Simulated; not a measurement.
Pt4+, configuration [Xe] 4f14 5d6.

Method: non-relativistic Kohn-Sham, r2SCAN, spin-unpolarised, spherical densities, point nucleus; meta-GGA in the generalised Kohn-Sham scheme; relativity is left out, which matters for an element this heavy; computed with a radial shooting solver on a logarithmic mesh with Libxc functionals.

Energy parts (eV):
total: -471611.30
kinetic: 471498.00
electron-nucleus: -1119529.65
Hartree: 185498.21
exchange-correlation: -9077.86

Orbitals (lengths in bohr, moments of r in powers of bohr; <r^-3> diverges for s and p1/2; r(max) is where P^2 peaks):
orbital  occ.  eigenvalue (eV)       <r^4>   <1/r>   r(max)  <r^-3>
1s          2        -71291.30   6.398e-07   77.44  0.01288       -
2s          2        -11931.53   0.0001032   18.23  0.07003       -
2p          6        -11460.81  0.00006477   18.25  0.05436   16750
3s          2        -2827.310    0.003520   7.063   0.1914       -
3p          6        -2606.449    0.003123   7.007   0.1802    3644
3d         10        -2195.290    0.002093   6.929   0.1420   645.9
4s          2        -637.5185     0.07871   3.077   0.4277       -
4p          6        -541.9908     0.08549   2.985   0.4274   850.9
4d         10        -367.1346      0.1033   2.796   0.4212   132.9
4f         14        -134.8720      0.1898   2.438   0.3808   28.28
5s          2        -132.6469       2.134   1.267   0.9541       -
5p          6        -102.3170       3.009   1.163    1.012   142.9
5d          6         -54.0876       8.167  0.9178    1.195   14.96
6s          0         -38.1814       58.09  0.5326    2.224       -
6p          0         -30.5174       97.46  0.4653    2.520   23.79

The highest occupied level is 5d at -54.088 eV. The electron density at the nucleus is 3.403e+05 e/bohr^3. For comparison, the ionisation energy in NIST's Atomic Spectra Database is 56 eV (theoretical). In exact Kohn-Sham theory the highest level is minus the ionisation energy, but local and semilocal functionals leave it too shallow, through self-interaction and a potential that decays too fast; potentials with the right tail come closer.

Beside tabulated values, note that spin-unpolarised runs miss the spin-polarisation part of the exchange energy of open shells.

Run time: the calculation behind this needed 0.16 s of wall time on one thread (processor not recorded).
